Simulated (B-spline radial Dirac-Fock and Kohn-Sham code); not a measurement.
Model: ΔSCF Dirac-Fock with Breit, self-energy and vacuum polarisation, finite nucleus, configuration average. Program: a radial B-spline solver. Free neutral atoms.

**Question.** Order these X-ray lines by photon energy, lowest first.
A. Tl Kβ3
B. Pt Kβ2'
C. Pb Kα1
D. Np Kα2
E. Tl Kβ2''
F. No Kβ1

**Answer.** C (74964.6 eV), B (77865.7 eV), A (82104.7 eV), E (84797.3 eV), D (97063.3 eV), F (143488.2 eV).

Values without a named source are computed, but for edge energies of neutral atoms, which are taken from tables.
